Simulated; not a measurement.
`O=C/N=C\[SiH3]` + `C#CO` → `C#COC=O` + `N=C[SiH3]`  (substitution at a C–N bond)

Computed with an electronic-structure code on PBE0-D4/def2-TZVP structures; ΔE is electronic, products minus reactants. CBS: MP2 limit from def2 TZ/QZ plus the TZ coupled-cluster correction, frozen cores. This one scheme is used for every species. DFT in def2-TZVPP. One conformer a species, not always the lowest.

```tsv
level	ΔE (eV)
revPBE-D4	0.03
BLYP-D4	-0.02
r2SCAN0-D4	0.01
CAM-B3LYP	-0.05
```

Q: What does CCSD(T)/CBS give? (An estimate is asked.)

A: the program gave: -0.02 eV. The listed levels differ from it by 0.05, 0.00, 0.03, -0.03 eV.

Largest T1 diagnostic among the species: 0.017.

From BLYP to BHLYP (50 % exact exchange), in def2-TZVPP and without D4, ΔE moves by +0.04 eV. The D4 term adds +0.04 eV with B3LYP and +0.02 eV with PBE0; it sums over pairs of atoms, weighted by their polarisabilities, and B3LYP, whose exchange is more repulsive, gets the larger term.

B3LYP here is the variant with VWN-RPA as its local correlation; programs differ in this.

CCSD(T)/CBS has its own doubt, a few kJ/mol and more with outer-core shells, so smaller differences from it don't rank the levels.

Wall-clock times of runs on species here (5 to 10 atoms): revPBE-D4/def2-TZVPP single point (4 runs), 0.4 to 2.5 s each; PBE0-D4/def2-TZVP vibrational analysis (3 runs), 10 to 70 s each. They ran on 2 to 4 threads of Arm Neoverse V2 (where recorded). Some hosts were shared, and the program was a development build.
